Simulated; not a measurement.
Reactions of `SC[NH][GeH3]`.

Calculated with an electronic-structure code (gas phase, PBE0-D4/def2-TZVP geometries, no zero-point term in ΔE). CBS: MP2 limit from def2 TZ/QZ plus the TZ coupled-cluster correction, frozen cores. This one scheme is used for every species, atoms too. DFT in def2-TZVPP. B3LYP here is the variant with VWN-RPA as its local correlation; programs differ in this. Open shells (•) are unrestricted, without spin–orbit coupling. Spin–orbit coupling would lower the free atoms: a little for C, S; clearly for Ge. Bonds to Ge are less sure, by a few kJ/mol each and by 10 to 20 or more in all where they break to atoms, as the def2 sets lack core-valence functions. Scalar relativity is left out up to krypton. One conformer a species, not always the lowest.

```tsv
reaction	ωB97X-V (kJ/mol)	MP2/CBS(def2) (kJ/mol)	B3LYP-D4 (kJ/mol)	PBE-D4 (kJ/mol)
`SC[NH][GeH3]` → C• + Ge• + 7 H• + N• + S•	3479	3469	3452	3499
`SC[NH][GeH3]` + `SS` → `S[S][GeH3]` + `NCS`	-34	-36	-35	-39
`SC[NH][GeH3]` + `O[SiH2]O` → `O[SiH2]OCS` + `[NH2][GeH3]`	11	21	12	13
`SC[NH][GeH3]` + H₂ → `C[NH][GeH3]` + H₂S	-57	-48	-53	-46
`SC[NH][GeH3]` + `OCBCl` → `ClBC[O][GeH3]` + `NCS`	-5	1	-2	5
`SC[NH][GeH3]` + `OC#C[SiH3]` → `[SiH3]C#C[O][GeH3]` + `NCS`	-33	-31	-33	-27
`SC[NH][GeH3]` + `CCN` → `CCNCS` + `[NH2][GeH3]`	-5	-4	0	0
`SC[NH][GeH3]` + `O[Si](F)(Cl)Cl` → `F[Si](Cl)(Cl)[O][GeH3]` + `NCS`	-37	-31	-36	-26
`SC[NH][GeH3]` → `NCS` + `[GeH2]`	185	200	166	177
`SC[NH][GeH3]` → `NC[S][GeH3]`	-44	-45	-43	-47
```

Task: Give the CCSD(T)/CBS values in the same order. (An estimate is asked.)

Result: the program gave: 3462, -34, 17, -55, -1, -30, -3, -33, 181, -43 kJ/mol.

Largest T1 diagnostic: 0.013, for `OC#C[SiH3]`.

Wall times of runs on species here (2 to 14 atoms): PBE-D4/def2-TZVPP single point (20 runs), 0.1 to 10 s each on 2 to 4 threads, plus one NVIDIA H100 GPU for one of the runs; PBE0-D4/def2-TZVP vibrational analysis (15 runs), 0.15 s to 3.4 min each on 2 to 4 threads, plus one NVIDIA H100 GPU for one of the runs. They ran on various Arm Neoverse and Intel Xeon processors (where recorded). Some hosts and some GPUs were shared with other jobs. The program was a development build.
